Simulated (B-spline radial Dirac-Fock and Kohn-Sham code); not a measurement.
## Form factor and incoherent scattering function of Mt⁸⁰⁺

System: Mt⁸⁰⁺, [Ar] 3d10 4s1 (predicted ground configuration).

The run's input, task.json:

```json
{"items": [{
  "Z": 109,
  "q": 80,
  "cfg": [[1, 0, 2], [2, 0, 2], [2, 1, 6], [3, 0, 2], [3, 1, 6], [3, 2, 10], [4, 0, 1]],
  "A": 277,
  "rrms": 6.0196,
  "do": ["scatter"],
  "s": [0.0, 0.05, 0.1, 0.15, 0.2, 0.25, 0.3, 0.35, 0.4, 0.45, 0.5, 0.6, 0.7, 0.8, 0.9, 1.0, 1.1, 1.2, 1.4, 1.6, 1.8, 2.0, 2.5, 3.0, 3.5, 4.0, 5.0, 6.0],
  "pz": [0, 0.1, 0.2, 0.3, 0.4, 0.5, 0.6, 0.8, 1.0, 1.2, 1.4, 1.6, 1.8, 2.0, 2.5, 3.0, 4.0, 5.0, 7.0, 10.0, 15.0, 20.0, 30.0, 40.0, 60.0, 100.0],
  "hv_scatter": [1000, 2000, 5000, 17479.3, 30000, 50000, 100000, 1000000]
}]}
```

Command: `python xray_run.py task.json out`

Calculated with a radial finite-basis atomic code, using configuration-average Dirac-Fock orbitals. f₀ is the Fourier transform of the spherical electron density, S the Waller-Hartree incoherent function, and s = sin θ/λ.

| s (Å⁻¹) | f₀ | S |
| --- | --- | --- |
| 0 | 29.000 | 0.000 |
| 0.05 | 28.994 | 0.006 |
| 0.1 | 28.976 | 0.025 |
| 0.15 | 28.945 | 0.056 |
| 0.2 | 28.903 | 0.099 |
| 0.25 | 28.848 | 0.153 |
| 0.3 | 28.782 | 0.220 |
| 0.35 | 28.704 | 0.298 |
| 0.4 | 28.614 | 0.387 |
| 0.45 | 28.513 | 0.487 |
| 0.5 | 28.401 | 0.597 |
| 0.6 | 28.144 | 0.845 |
| 0.7 | 27.845 | 1.129 |
| 0.8 | 27.506 | 1.444 |
| 0.9 | 27.131 | 1.786 |
| 1 | 26.721 | 2.150 |
| 1.1 | 26.279 | 2.533 |
| 1.2 | 25.810 | 2.932 |
| 1.4 | 24.797 | 3.762 |
| 1.6 | 23.708 | 4.620 |
| 1.8 | 22.566 | 5.489 |
| 2 | 21.395 | 6.361 |
| 2.5 | 18.467 | 8.499 |
| 3 | 15.722 | 10.505 |
| 3.5 | 13.304 | 12.318 |
| 4 | 11.274 | 13.924 |
| 5 | 8.353 | 16.630 |
| 6 | 6.640 | 18.826 |

f₀ starts at the number of electrons, 29, and has fallen to half at s ≈ 3.25 Å⁻¹. The sum of ⟨r²⟩ over the electrons is 0.3306 bohr².
